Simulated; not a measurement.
# A basis-limit estimate, worked out

An elementary step of C3H13FOSi, closed shell (C₃H₁₀Si (C[SiH](C)C) + H₂O + HF → C₂H₇FSi (C[SiH](C)F) + CH₄ + H₂O; bonds formed: Si1–F9, C2–H8; bonds broken: Si1–C2, H8–F9). “Start” is the structure reached by relaxing down from the saddle towards the reactants; PBE0-D4/def2-TZVP structures. The saddle:

| atom | x (Å) | y (Å) | z (Å) |
| --- | --- | --- | --- |
| Si1 | -0.4717 | -0.3933 | -0.6692 |
| C2 | 1.2860 | 0.7750 | -1.0076 |
| C3 | -1.7378 | 0.3629 | 0.4577 |
| C4 | -0.2983 | -2.2368 | -0.8243 |
| H5 | -0.8598 | 0.0533 | -2.0483 |
| H6 | 0.8476 | 0.9933 | 2.0162 |
| O7 | 0.9194 | 1.9573 | 2.0926 |
| H8 | 1.1220 | 0.0907 | 0.0463 |
| F9 | 0.7529 | -0.5806 | 1.0736 |
| H10 | 2.1945 | 1.0792 | -0.4693 |
| H11 | 0.7220 | 1.6895 | -1.1799 |
| H12 | 1.5871 | 0.3044 | -1.9407 |
| H13 | -1.4146 | 1.3621 | 0.7620 |
| H14 | -1.8545 | -0.2352 | 1.3621 |
| H15 | -2.6975 | 0.4498 | -0.0568 |
| H16 | -1.1103 | -2.6242 | -1.4454 |
| H17 | -0.3105 | -2.7210 | 0.1515 |
| H18 | 0.6435 | -2.4929 | -1.3175 |
| H19 | 0.6799 | 2.1668 | 2.9970 |

Program: an electronic-structure code. Basis: def2-TZVPP and def2-QZVPP. Cores are frozen in the correlated methods.

Energies in eV:

| quantity | saddle | start |
| --- | --- | --- |
| Hartree–Fock, triple zeta (X = 3) | -15904.92387 | -15907.17568 |
| Hartree–Fock, quadruple zeta (X = 4) | -15905.55929 | -15907.80638 |
| MP2 correlation, X = 3 | -33.62107 | -32.96041 |
| MP2 correlation, X = 4 | -36.10719 | -35.42827 |
| CCSD(T) correlation, X = 3 | -36.45413 | -35.85662 |

**Question.** Work out the barrier at the basis limit: extrapolate Hartree–Fock as E(X) = E∞ + A exp(−7.88 √X) and the MP2 correlation as E(X) = E∞ + B X^−2.97 (the exponents that Neese and Valeev fitted for def2-TZVPP and QZVPP), then add CCSD(T) − MP2 in triple zeta.

**Answer.** Each step is linear, so take the differences first (saddle − start): Hartree–Fock 2.25181 (X = 3) and 2.24709 (X = 4); MP2 correlation -0.66066 and -0.67892; CCSD(T) correlation -0.59751.
Two points give E∞ = E(4) + w [E(4) − E(3)], with w = 1/(exp(7.88 (2 − √3)) − 1) = 0.1377 for Hartree–Fock and w = 1/((4/3)^2.97 − 1) = 0.7407 for the correlation.
Hartree–Fock: 2.24709 + 0.1377 × (-0.00472) = 2.2464 eV.
MP2 correlation: -0.67892 + 0.7407 × (-0.01826) = -0.6924 eV.
CCSD(T) − MP2: -0.59751 − (-0.66066) = 0.0632 eV.
Sum: 2.2464 + (-0.6924) + 0.0632 = 1.6172 eV, or 37.29 kcal/mol. Plain CCSD(T) in triple zeta gives 1.6543 eV, so the larger basis shifts the result by -0.0371 eV.

T1 diagnostic: at most 0.011.

For scale, one of the runs: CCSD(T)/def2-TZVPP, 379 basis functions, launched by `dft run in.yaml --threads 4 --pin off --events-out ev --progress --plain --max-ram 46080MiB --backend cuda --devices 0, --max-vram 37GiB`. Time: 18 s of wall clock on 4 CPU threads of an AMD EPYC 7R13 and a share of one NVIDIA H100; the host was shared. Peak host memory: 0.92 GiB.
